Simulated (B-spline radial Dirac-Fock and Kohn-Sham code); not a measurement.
Calculated with a B-spline atomic structure program, using Dirac-Fock densities.

Question: This computed X-ray form factor belongs to an atom or ion in its tabulated ground configuration. Which?

| sin θ/λ (Å⁻¹) | f₀ |
| --- | --- |
| 0.2 | 28.669 |
| 0.25 | 27.192 |
| 0.45 | 21.379 |
| 0.5 | 20.109 |
| 0.9 | 12.179 |
| 1 | 10.763 |
| 1.1 | 9.582 |
| 1.2 | 8.623 |
| 1.8 | 5.788 |

Answer: Sr⁶⁺, with 32 electrons in [Ar] 3d10 4s2 4p2. f₀ tends to the number of electrons as s goes to zero, which the first rows give only roughly, and the rate of fall reflects the nuclear charge, 38.

Question: This computed X-ray form factor belongs to an atom or ion in its tabulated ground configuration. Which?

| sin θ/λ (Å⁻¹) | f₀ |
| --- | --- |
| 0.15 | 5.386 |
| 0.25 | 3.826 |
| 0.3 | 3.219 |
| 0.35 | 2.747 |
| 0.7 | 1.551 |
| 0.9 | 1.353 |
| 1.4 | 0.921 |
| 2 | 0.525 |
| 6 | 0.023 |

Answer: N, with 7 electrons in [He] 2s2 2p3. f₀ tends to the number of electrons as s goes to zero, which the first rows give only roughly, and the rate of fall reflects the nuclear charge, 7.

Question: This computed X-ray form factor belongs to an atom or ion in its tabulated ground configuration. Which?

| sin θ/λ (Å⁻¹) | f₀ |
| --- | --- |
| 0.16 | 39.730 |
| 0.21 | 39.536 |
| 0.26 | 39.293 |
| 0.43 | 38.116 |
| 0.55 | 36.995 |
| 1.12 | 29.775 |
| 1.43 | 25.645 |
| 1.82 | 21.224 |
| 2.31 | 17.214 |

Answer: Cf⁵⁸⁺, with 40 electrons in [Kr] 4d4. f₀ tends to the number of electrons as s goes to zero, which the first rows give only roughly, and the rate of fall reflects the nuclear charge, 98.
